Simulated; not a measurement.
Program: an electronic-structure code.

Input:

```yaml
accuracy: low
crystal:
  lattice:
    - [0.0, 5.43, 5.43]
    - [5.43, 0.0, 5.43]
    - [5.43, 5.43, 0.0]
  atoms:
    - { symbol: Si, position: [0.09696252, -0.03576663, -0.06280721] }
    - { symbol: Si, position: [0.18007954, 0.01921503, 0.13358709] }
    - { symbol: Si, position: [0.02746978, -0.07930681, 0.51135245] }
    - { symbol: Si, position: [0.19789243, 0.0863084, 0.55661366] }
    - { symbol: Si, position: [-0.00201797, 0.43300328, 0.08882146] }
    - { symbol: Si, position: [0.12832206, 0.59096252, 0.15992078] }
    - { symbol: Si, position: [-0.00281802, 0.46112478, 0.52720266] }
    - { symbol: Si, position: [0.13774184, 0.47801479, 0.73397341] }
    - { symbol: Si, position: [0.43232106, 0.17770917, -0.02388099] }
    - { symbol: Si, position: [0.74992099, 0.11837642, 0.10879779] }
    - { symbol: Si, position: [0.57131589, 0.0144485, 0.48314324] }
    - { symbol: Si, position: [0.64843793, 0.15317488, 0.62843548] }
    - { symbol: Si, position: [0.53434571, 0.47334026, 0.02815702] }
    - { symbol: Si, position: [0.59012554, 0.65206847, 0.17238349] }
    - { symbol: Si, position: [0.43395142, 0.59106018, 0.5081073] }
    - { symbol: Si, position: [0.6229873, 0.64848309, 0.63825478] }
    - { symbol: Ge, position: [0.7991783, 0.83986316, 0.90340477] }
basis:
  ecutwfc: 420.0
kpoints:
  mp_grid: { grid: [2, 2, 2] }
hamiltonian:
  xc: pbesol
  pseudopotentials: { kind: paw, paw: { folder: soft_1 } }
scf:
  occupations: { method: fermi_dirac, width: 0.05 }
  lower_state_search: "off"
  max_iter: 83
md:
  timestep: 2
  n_steps: 25
  ensemble: nvt_nose_hoover
  temperature: 2100.0
  initial_velocities: maxwell_boltzmann
  seed: 68498
  nose_hoover: { tau: 50.0, chain_length: 3 }
  masses: [{ species: Si, mass: 0.0 }]
```

Launched with:

```bash
$ dft run input.yaml --threads 1 --pin off --max-ram 3072MiB --backend cpu --events-out ev --progress --plain --runs-dir out
```

What happens when this is run?

The input was rejected before any iteration.

```
Error: invalid value for `md.masses[].mass`: must be finite and > 0; got 0 u
```

Timing: the PBEsol dynamics run behind this (17 atoms in its input) lasted 0.02 s of wall time on one thread of Arm Neoverse V1. The host was shared, so the time is rough. The program was a development build.
